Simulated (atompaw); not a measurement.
## astatine (At): one change to a PAW (atompaw) potential, before and after

| Property | Result |
| --- | --- |
| Element | astatine |
| Generator | atompaw 4.2.0.5 |
| Type | PAW |
| Functional | PBEsol |
| Relativity | scalar-relativistic |
| Frozen core | [Xe] 4f14 |
| Valence charge | 17 |
| Reference configuration | 5d10 6s2 6p3 (charge +2) |
| Partial waves | 6s (bound): rc 1.75 bohr; 6s channel at -2.25 Ry: rc 1.75 bohr; 6p (bound): rc 1.75 bohr; 6p channel at -0.55 Ry: rc 1.75 bohr; 5d (bound): rc 1.75 bohr; 5d channel at -0.4 Ry: rc 1.15 bohr |
| Local potential | ultrasoft scheme with l = 3 at 1 Ry, radius 1.50 bohr |
| Core correction | smooth core density matched at 1.65 bohr |
| Augmentation charge | sinc compensation charge, radius 1.30 bohr; PAW radius 1.75 bohr; waves and projectors: custom polynom2 7 10 vanderbiltortho |

Change: augmentation sinc compensation charge, radius 1.30 bohr; PAW radius 1.75 bohr; waves and projectors: custom rrkj gramschmidtortho.

Cutoffs: the cutoffs (Ry, on a coarse ladder) from which the occupation-weighted sum of valence levels, in a spherical-Bessel basis at the reference potential, stays within 10 and 1 mRy of its value at 400 Ry; they do not see the model core or the augmentation charge, which bear on the density cutoff.

Question: What does the change do?

Answer: The potential gets softer (80 Ry and 260 Ry → 40 Ry and 80 Ry); the bound ghosts move from d, p, s to p, s; the range in which the d phases agree widens (upper end -3.8 → 1.7).

```csv
quantity,base,changed
"cutoff, loose",80 Ry,40 Ry
"cutoff, tight",260 Ry,80 Ry
loose cutoff by channel (10 mRy a level),"s 18 Ry, p 18 Ry, d 21 Ry","s 6 Ry, p 18 Ry, d 35 Ry"
bound ghosts,"s, p, d","s, p"
s: phases at 1.76 bohr within 0.05 rad from the reference energy up to (Ry; the scan ends near 5),to the end of the scan,to the end of the scan
p: phases at 1.76 bohr within 0.05 rad from the reference energy up to (Ry; the scan ends near 5),to the end of the scan,to the end of the scan
d: phases at 1.76 bohr within 0.05 rad from the reference energy up to (Ry; the scan ends near 5),-3.8,1.7
lowest overlap eigenvalue by channel,"s 0.08, p 0.34, d 1.00","s 0.40, p 0.63, d 0.42"
```

 A true bound ghost makes a file unfit for plane-wave use even where its test errors are small: the radial tests pick states by their node count and pass the ghost by. The cutoffs see the waves, projectors and local potential, not the compensation charge or the core.

Timing: of two timed runs behind this, the shorter took 9.3 s of wall time and the longer 9.5 s, on one thread (processor not recorded).
